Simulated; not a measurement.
Basis sets compared for the cluster B₄C⁺ (the lowest doublet isomer of a short search). Charge 1, multiplicity 2. Geometry PBE0-D4/def2-SVP. The program on 4 threads of Arm Neoverse V2 on a shared host; times are rough, and most runs start from earlier orbitals.

```xyz
5

B    -0.663    1.334   -0.488
B    -0.035   -1.071    0.522
B     1.418   -0.669   -0.005
B    -1.163    0.015    0.260
C     0.443    0.390   -0.290
```

At PBE-D4/def2-SVP, PBE-D4/def2-TZVP, PBE0-D4/def2-SVP, PBE0-D4/def2-TZVP the charge 1 doublet is spin-contaminated (final ⟨S²⟩ up to 0.92, 0.75 for a pure state). The structure comes from a short search, and lower isomers may exist.

| level | functions | energy (Eh) | HOMO (eV) | LUMO (eV) | wall time |
| --- | --- | --- | --- | --- | --- |
| PBE-D4/def2-SVP | 70 | -136.6108 | -12.48 | -10.90 | 0.7 s |
| PBE0-D4/def2-SVP | 70 | -136.6212 | -13.48 | -9.97 | 0.75 s |

Question: Estimate the rows for PBE-D4/def2-TZVP (with forces), PBE0-D4/def2-TZVP.

Answer: 
```tsv
level	functions	energy (Eh)	HOMO (eV)	LUMO (eV)	wall time
PBE-D4/def2-TZVP (with forces)	155	-136.7544	-12.50	-10.85	2 s
PBE0-D4/def2-TZVP	155	-136.7648	-13.51	-9.94	1.9 s
```
